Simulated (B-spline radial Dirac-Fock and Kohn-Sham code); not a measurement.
Subshell cross sections of Am²⁺, photon energy 5790 eV

System: the Am²⁺ ion, 1s2 2s2 2p6 3s2 3p6 3d10 4s2 4p6 4d10 4f14 5s2 5p6 5d10 5f7 6s2 6p6.

Model: Dirac-Hartree-Slater photoionisation with all multipoles and Dirac-Fock thresholds. Program: an atomic code on a B-spline grid. The asymmetry parameter β is from the dipole term alone. Kinetic energies are from the vacuum level. Open shells are spread statistically over j, without multiplet splitting.

The last column is dσ/dΩ = σ/(4π) · [1 − (β/2) P₂(cos θ)] at θ = 90° from the beam of unpolarised light.

| subshell | electrons | binding (eV) | kinetic (eV) | σ (kb) | β | dσ/dΩ (kb/sr) |
| --- | --- | --- | --- | --- | --- | --- |
| 3p1/2 | 2 | 5767.0 | 22.99 | 16.6 | 0.11 | 1.36 |
| 3p3/2 | 4 | 4726.5 | 1063.5 | 46.9 | 1.18 | 4.83 |
| 3d3/2 | 4 | 4116.8 | 1673.2 | 65.1 | 1.00 | 6.48 |
| 3d5/2 | 6 | 3912.1 | 1877.9 | 86.7 | 1.13 | 8.85 |
| 4s | 2 | 1645.5 | 4144.5 | 4.37 | 1.75 | 0.499 |
| 4p1/2 | 2 | 1467.0 | 4323.0 | 5.72 | 1.67 | 0.645 |
| 4p3/2 | 4 | 1189.0 | 4601.0 | 12.8 | 1.67 | 1.44 |
| 4d3/2 | 4 | 905.7 | 4884.3 | 12.2 | 1.40 | 1.31 |
| 4d5/2 | 6 | 855.1 | 4934.9 | 16.2 | 1.35 | 1.72 |
| 4f5/2 | 6 | 480.4 | 5309.6 | 4.52 | 1.01 | 0.450 |
| 4f7/2 | 8 | 467.3 | 5322.7 | 5.51 | 0.97 | 0.545 |
| 5s | 2 | 390.4 | 5399.6 | 1.25 | 1.77 | 0.143 |
| 5p1/2 | 2 | 317.6 | 5472.4 | 1.50 | 1.72 | 0.171 |
| 5p3/2 | 4 | 250.5 | 5539.5 | 3.15 | 1.72 | 0.359 |
| 5d3/2 | 4 | 141.2 | 5648.8 | 2.41 | 1.45 | 0.261 |
| 5d5/2 | 6 | 131.1 | 5658.9 | 3.15 | 1.37 | 0.336 |
| 5f5/2 | 3 | 19.87 | 5770.1 | 0.233 | 1.01 | 0.0232 |
| 5f7/2 | 4 | 18.70 | 5771.3 | 0.275 | 0.97 | 0.0272 |
| 6s | 2 | 72.41 | 5717.6 | 0.257 | 1.77 | 0.0295 |
| 6p1/2 | 2 | 49.31 | 5740.7 | 0.260 | 1.73 | 0.0296 |
| 6p3/2 | 4 | 38.16 | 5751.8 | 0.483 | 1.73 | 0.0551 |

Branching ratios of the spin-orbit partners (statistical value in brackets): 3p 2.83 (2.00), 3d 1.33 (1.50), 4p 2.23 (2.00), 4d 1.33 (1.50), 4f 1.22 (1.33), 5p 2.09 (2.00), 5d 1.31 (1.50), 5f 1.18 (1.33), 6p 1.86 (2.00).

Run: 8.4 s of CPU time on 1 thread of Neoverse-V1 (shared host), peak memory 0.48 GiB.

Values without a named source are computed, but for edge energies of neutral atoms, which are taken from tables.
